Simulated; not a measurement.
Task: Charge is removed step by step from the 1s level of Cr21+, starting from [He] 2s1. All-electron calculation, scalar-relativistic Kohn-Sham, PBE, spin-unpolarised, spherical densities, finite nucleus; Fermi nuclear charge, rms radius 3.6452 fm; without spin polarisation the odd electron is poorly described. Program: a radial shooting solver on a logarithmic mesh with Libxc functionals. At the starting occupation the eigenvalue is -7211.1 eV. Estimate the energy to remove one whole electron from this level, the eigenvalue at the end, and how far E(n) bends from a straight line.

Result: Delta-SCF 7390.8 eV; final eigenvalue -7569.2 eV; the deviation from the straight line is -44.814 eV at 0.5 electron removed, the largest on the grid computed. Slater's transition state (half an electron removed) gives 7391.5 eV. Integrating minus the eigenvalue over the occupation (Janak's theorem) gives 7391.1 eV. In this scalar-relativistic scheme the density is built from large components alone, so the theorem holds only approximately. The mean slope of the eigenvalue, de/dn, is 358 eV per electron.

Cost: 11 timed runs behind this took 0.04 to 0.05 s of wall time each (median 0.04 s), on one thread (processor not recorded).
